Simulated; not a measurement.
Species: the polonium ion Po2+. Configuration: [Xe] 4f14 5d10 6s1 6p2 5f1 (not the ground configuration). All-electron calculation, Dirac Kohn-Sham, PBE, spin-unpolarised, spherical densities, point nucleus; open shells fill j = l - 1/2 first. Program: a radial shooting solver on a logarithmic mesh with Libxc functionals.

Normalised radial functions P(r) = r R(r) (large component), r in bohr:

r	5p3/2	5d5/2	6p1/2
0.001336	0.0033	0.0000	0.0068
0.001568	0.0044	0.0000	0.0080
0.00184	0.0060	0.0000	0.0095
0.002159	0.0080	0.0001	0.0112
0.002534	0.0106	0.0001	0.0133
0.002973	0.0142	0.0002	0.0159
0.003489	0.0188	0.0003	0.0190
0.004095	0.0248	0.0004	0.0228
0.004805	0.0326	0.0007	0.0274
0.005684	0.0432	0.0011	0.0332
0.00667	0.0561	0.0017	0.0399
0.007828	0.0724	0.0027	0.0477
0.009186	0.0924	0.0042	0.0568
0.01078	0.1168	0.0064	0.0672
0.01265	0.1456	0.0097	0.0787
0.01485	0.1786	0.0146	0.0909
0.01742	0.2151	0.0218	0.1032
0.02044	0.2529	0.0321	0.1144
0.02418	0.2906	0.0475	0.1233
0.02838	0.3191	0.0679	0.1266
0.0333	0.3335	0.0952	0.1224
0.03908	0.3254	0.1303	0.1077
0.04586	0.2862	0.1735	0.0802
0.05382	0.2089	0.2237	0.0392
0.06316	0.0915	0.2771	-0.0139
0.07412	-0.0592	0.3269	-0.0735
0.08698	-0.2240	0.3624	-0.1295
0.1029	-0.3770	0.3691	-0.1695
0.1207	-0.4599	0.3307	-0.1740
0.1417	-0.4401	0.2371	-0.1344
0.1663	-0.2946	0.0869	-0.0503
0.1951	-0.0361	-0.1057	0.0633
0.229	0.2775	-0.3075	0.1752
0.2687	0.5507	-0.4702	0.2452
0.3153	0.6787	-0.5421	0.2383
0.3701	0.5886	-0.4848	0.1414
0.4378	0.2557	-0.2770	-0.0347
0.5137	-0.2102	0.0311	-0.2203
0.6029	-0.6915	0.3856	-0.3568
0.7075	-1.0566	0.7124	-0.3889
0.8302	-1.2195	0.9454	-0.2918
0.9743	-1.1675	1.0453	-0.0814
1.143	-0.9575	1.0106	0.1915
1.342	-0.6808	0.8726	0.4605
1.574	-0.4203	0.6788	0.6659
1.863	-0.2161	0.4668	0.7723
2.186	-0.0973	0.2923	0.7603
2.565	-0.0365	0.1623	0.6564
3.01	-0.0112	0.0786	0.4990
3.532	-0.0027	0.0326	0.3328
4.145	-0.0005	0.0113	0.1927
4.864	-0.0001	0.0032	0.0954
5.708	0.0000	0.0007	0.0394
6.699	0.0000	0.0001	0.0132
7.924	0.0000	0.0000	0.0032
9.299	0.0000	0.0000	0.0006
10.91	0.0000	0.0000	0.0001
12.81	0.0000	0.0000	0.0000
15.03	0.0000	0.0000	0.0000

5p3/2: eigenvalue -121.10 eV, 3 radial nodes at r = 0.0698, 0.199, 0.480 bohr, <r> = 0.946 bohr, 90 % of the charge inside 1.36 bohr. 5d5/2: eigenvalue -53.685 eV, 2 radial nodes at r = 0.179, 0.506 bohr, <r> = 1.18 bohr, 90 % of the charge inside 1.76 bohr. 6p1/2: eigenvalue -26.088 eV, 4 radial nodes at r = 0.0607, 0.179, 0.425, 1.02 bohr, <r> = 2.25 bohr, 90 % of the charge inside 3.25 bohr.

Cost: the run behind this needed 0.28 s of wall time on one thread (processor not recorded).
